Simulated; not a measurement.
Reactions of `[SiH3][AlH][GeH3]`.

Isolated molecules relaxed with PBE0-D4/def2-TZVP; ΔE leaves out vibrations. CCSD(T)/CBS adds triple-zeta CCSD(T) − MP2 to the extrapolated MP2 energy (def2 sets, frozen cores). This one scheme is used for every species. DFT in def2-TZVPP. For Br, Ge outer-core shells are correlated without core-valence functions, which leaves a few kJ/mol of doubt a bond. Scalar relativity is left out up to krypton. One conformer a species, not always the lowest.

```csv
reaction,CCSD(T)/CBS(def2) (kJ/mol)
`[SiH3][AlH][GeH3]` + `OPO` → `O[P](O)[GeH3]` + `[AlH2][SiH3]`,31
`[SiH3][AlH][GeH3]` + `[OH][GeH2][F]` → `[AlH2][GeH3]` + `[F][GeH2][O][SiH3]`,-89
`[SiH3][AlH][GeH3]` + `B[SiH2]C` → `B[SiH2][CH2][GeH3]` + `[AlH2][SiH3]`,?
`[SiH3][AlH][GeH3]` + H₂ → `[AlH2][GeH3]` + SiH₄,-10
`[SiH3][AlH][GeH3]` → `[AlH2][SiH3]` + `[GeH2]`,204
`[SiH3][AlH][GeH3]` + CH₃SH → `C[S][AlH][GeH3]` + SiH₄,?
`[SiH3][AlH][GeH3]` → `[AlH2][GeH3]` + `[SiH2]`,246
`[SiH3][AlH][GeH3]` + `BrCBr` → `[SiH3]C(Br)Br` + `[AlH2][GeH3]`,10
`[SiH3][AlH][GeH3]` + silanol → `[SiH3][O][AlH][SiH3]` + GeH₄,-135
`[SiH3][AlH][GeH3]` + `O[SiH](O)F` → `O[SiH](F)[O][GeH3]` + `[AlH2][SiH3]`,?
```

(1) Fill in the missing values. (Estimate.)

Largest T1 diagnostic: 0.014, for `[SiH2]`.

Results:

(1) Computed: `[SiH3][AlH][GeH3]` + `B[SiH2]C` → `B[SiH2][CH2][GeH3]` + `[AlH2][SiH3]`: +40.9 kJ/mol; `[SiH3][AlH][GeH3]` + CH₃SH → `C[S][AlH][GeH3]` + SiH₄: -114.3 kJ/mol; `[SiH3][AlH][GeH3]` + `O[SiH](O)F` → `O[SiH](F)[O][GeH3]` + `[AlH2][SiH3]`: -4.5 kJ/mol.

Wall times of runs on species here (2 to 13 atoms): PBE0-D4/def2-TZVPP single point (22 runs), 0.05 to 13 s each; PBE0-D4/def2-TZVP vibrational analysis (18 runs), 0.15 s to 7.1 min each. They ran on 2 to 4 threads of various AMD EPYC, Arm Neoverse and Intel Xeon processors (where recorded). Some hosts were shared with other jobs. The program was a development build.
